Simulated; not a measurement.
Question: The mean radii <r> (bohr) of the occupied orbitals of an atom or ion are listed with their occupations. All-electron calculation, scalar-relativistic Kohn-Sham, PBEsol, spin-polarised, spherical densities, point nucleus. Program: a radial shooting solver on a logarithmic mesh with Libxc functionals.

| orbital | occ. | <r> |
|---|---|---|
| 1s up | 1 | 0.01432 |
| 1s down | 1 | 0.01432 |
| 2s up | 1 | 0.06017 |
| 2s down | 1 | 0.06017 |
| 2p up | 3 | 0.05563 |
| 2p down | 3 | 0.05563 |
| 3s up | 1 | 0.1552 |
| 3s down | 1 | 0.1552 |
| 3p up | 3 | 0.1588 |
| 3p down | 3 | 0.1588 |
| 3d up | 5 | 0.1442 |
| 3d down | 5 | 0.1442 |
| 4s up | 1 | 0.3377 |
| 4s down | 1 | 0.3377 |
| 4p up | 3 | 0.3626 |
| 4p down | 3 | 0.3626 |
| 4d up | 5 | 0.3774 |
| 4d down | 5 | 0.3774 |
| 4f up | 7 | 0.3788 |
| 4f down | 7 | 0.3788 |
| 5s up | 1 | 0.7138 |
| 5s down | 1 | 0.7138 |
| 5p up | 3 | 0.8047 |
| 5p down | 3 | 0.8046 |
| 5d up | 5 | 0.9610 |
| 5d down | 5 | 0.9607 |
| 6s up | 1 | 1.601 |
| 6s down | 1 | 1.594 |
| 6p up | 3 | 1.978 |
| 6p down | 3 | 1.956 |
| 7s up | 1 | 3.938 |
| 6d up | 1 | 3.182 |

Name the element and its charge. Open shells, if any, are filled with parallel spins first.

Answer: Z = 89, actinium, charge +1: Ac+ in [Rn] 7s1 6d1. The 1s radius gives Z: for a bare nucleus <r> = (2 gamma + 1)/(2Z) with gamma = sqrt(1 - (Z/c)^2), 0.01416 bohr for Z = 89, and screening makes it slightly larger (0.01432 here). The occupations add up to 88, and the charge is Z minus that.

Run time: the run behind this needed 0.36 s of wall time on one thread of Arm Neoverse V2. The host was shared, so the time is rough.
